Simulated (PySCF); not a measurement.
# The 27-electron isoelectronic series, spin-free X2C

Calculated with PySCF 2.14 from differences of total energies of unrestricted determinants, without spin-orbit coupling. Each ion has its own even-tempered basis scaled to its charge (17s13p7d4f3g for the first); frozen: [Ne]. Ionisation energies in eV.

| ion | configuration | UHF | LDA | PBE | PBE0 | r2SCAN | MP2 (outer shells) | NIST (with spin-orbit, Breit and QED) |
| --- | --- | --- | --- | --- | --- | --- | --- | --- |
| No⁷⁵⁺ | [Ar] 3d9 (2D) | 9992.5 | 9990.4 | 9989.1 | 9990.6 | 9988.9 | 9994.3 | 9860 ± 100 (t) |
| Lr⁷⁶⁺ | [Ar] 3d9 (2D) | 10246.2 | 10244.1 | 10242.7 | 10244.2 | 10242.6 | 10248.1 | 10110 ± 110 (t) |
| Rf⁷⁷⁺ | [Ar] 3d9 (2D) | 10503.2 | 10501.0 | 10499.6 | 10501.2 | 10499.5 | 10505.1 | 10360 ± 120 (t) |
| Db⁷⁸⁺ | [Ar] 3d9 (2D) | 10763.6 | 10761.3 | 10759.9 | 10761.5 | 10759.8 | 10765.5 | 10610 ± 120 (t) |
| Sg⁷⁹⁺ | [Ar] 3d9 (2D) | 11027.2 | 11024.8 | 11023.5 | 11025.1 | 11023.4 | 11029.1 | 10870 ± 140 (t) |
| Bh⁸⁰⁺ | [Ar] 3d9 (2D) | 11294.2 | 11291.7 | 11290.4 | 11292.0 | 11290.3 | 11296.0 | 11130 ± 150 (t) |
| Hs⁸¹⁺ | [Ar] 3d9 (2D) | 11564.5 | 11561.9 | 11560.6 | 11562.2 | 11560.5 | 11566.3 | 11390 ± 160 (t) |
| Mt⁸²⁺ | [Ar] 3d9 (2D) | 11838.1 | 11835.5 | 11834.1 | 11835.8 | 11834.1 | 11840.0 | 11660 ± 170 (t) |

Each ion has its own basis, which adds noise of up to about 0.1 % along the series.

NIST values marked (s) are semi-empirical, (t) theoretical. Open shells are high-spin determinants of the terms that Hund's rules give.

Spin-orbit coupling of the open shells is absent from the calculated values and included in NIST's; it grows fast with Z.
